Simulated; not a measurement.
A set of 12 reactions (substitution), with CCSD(T)/CBS values in kJ/mol:

```csv
reaction,ΔE
`NC(O)([SiH3])[CH2][GaH2]` + H–F → `NC(O)(F)[SiH3]` + `[CH3][GaH2]`,45.0
`NC[SiH](O)F` + `OCO` → `NCOCO` + `O[SiH2]F`,62.6
`C[SiH2][SiH2]N` + `NC(O)(O)F` → `CNC(O)(O)F` + `N[SiH2][SiH3]`,69.7
`F[SiH2]CC[SiH3]` + H₂S → `F[SiH2]CS` + `C[SiH3]`,-5.3
`CCSBF` + `OB(O)O` → `CCOB(O)O` + `FBS`,38.3
`CN([SiH3])C=O` + `NB(N)O` → `CNB(N)O` + `O=CN[SiH3]`,6.6
`CN([SiH3])C=O` + `OC[SiH2]S` → `O=COC[SiH2]S` + `CN[SiH3]`,15.7
`SB[CH2][GaH2]` + H₂S → `S[CH2][GaH2]` + `BS`,80.3
`F/C(Cl)=C(/F)Cl` + H–F → `FC(F)=C(F)Cl` + HCl,17.5
`N=C([SiH3])CN` + H₂S → `N=C([SiH3])S` + CH₃NH₂,6.4
`CSC(N)N` + H₂S → `NC(N)S` + CH₃SH,5.9
`CC(C)[O][Mg][OH]` + HCl → `CC(C)Cl` + `[OH][Mg][OH]`,-23.2
```

Program: an electronic-structure code. Geometries: PBE0-D4/def2-TZVP. ΔE: electronic, gas phase. CBS: MP2 limit from def2 TZ/QZ plus the TZ coupled-cluster correction, frozen cores. This one scheme is used for every species. Functionals use def2-TZVPP. For Ga, Mg outer-core shells are correlated without core-valence functions, which leaves a few kJ/mol of doubt a bond. Scalar relativity is left out up to krypton. One conformer a species, not always the lowest. Close contacts that the SMILES don't draw, and that count in the energies: Ga···O 2.17 Å in `NC(O)([SiH3])[CH2][GaH2]`; Ga···S 2.64 Å in `SB[CH2][GaH2]`; Ga···S 2.62 Å in `S[CH2][GaH2]`.

Give the mean, mean absolute and largest difference (level minus CCSD(T)/CBS, kJ/mol) for: PBE-D4, r2SCAN-D4, ωB97X-V, B2PLYP, PBE, r2SCAN, PBE0, MP2/def2-TZVPP, SCS-MP2/def2-TZVPP, CCSD/def2-TZVPP, CCSD(T)/def2-TZVPP, HF/def2-QZVPP, SCS-MP2/def2-QZVPP, MP2/CBS(def2). (Estimate.)

The calculation gave: 
```csv
level,mean,mean absolute,largest
PBE-D4,-2.6,3.8,-17.9
r2SCAN-D4,-3.7,4.6,-21.6
ωB97X-V,-5.0,5.6,-22.2
B2PLYP,-5.7,5.7,-24.6
PBE,-5.7,5.8,-31.9
r2SCAN,-4.6,5.1,-25.5
PBE0,-4.4,4.6,-26.9
MP2/def2-TZVPP,2.1,3.1,10.0
SCS-MP2/def2-TZVPP,-2.0,2.0,-6.1
CCSD/def2-TZVPP,-2.4,4.5,-11.2
CCSD(T)/def2-TZVPP,-1.0,2.5,-7.1
HF/def2-QZVPP,-14.1,15.8,-55.6
SCS-MP2/def2-QZVPP,-1.5,1.9,-4.1
MP2/CBS(def2),3.1,5.4,12.2
```

The largest T1 diagnostic in the set is 0.015, for `O=CN[SiH3]` (customary mark 0.02).

CCSD(T)/CBS is a level of theory with its own doubt, and the functionals carry their triple-zeta basis error, so these figures describe this set and don't rank the functionals.

Wall times of runs on species here (2 to 16 atoms): PBE-D4/def2-TZVPP single point (42 runs), 0.2 to 6 s each on 2 to 4 threads, plus one NVIDIA H100 GPU for 3 of the runs; wB97X-V/def2-TZVPP single point (42 runs), 0.4 to 15 s each on 2 to 4 threads, plus one NVIDIA H100 GPU for 3 of the runs; MP2/def2-QZVPP single point (30 runs), 4.9 to 35 s each on 2 to 4 threads, plus one NVIDIA H100 GPU for 3 of the runs; PBE0-D4/def2-TZVP vibrational analysis (34 runs), 1.2 s to 4.1 min each on 2 to 4 threads, plus one NVIDIA H100 GPU for one of the runs. They ran on various AMD EPYC, Arm Neoverse and Intel Xeon processors (where recorded). Some hosts and some GPUs were shared, so the times are rough. The program was a development build.
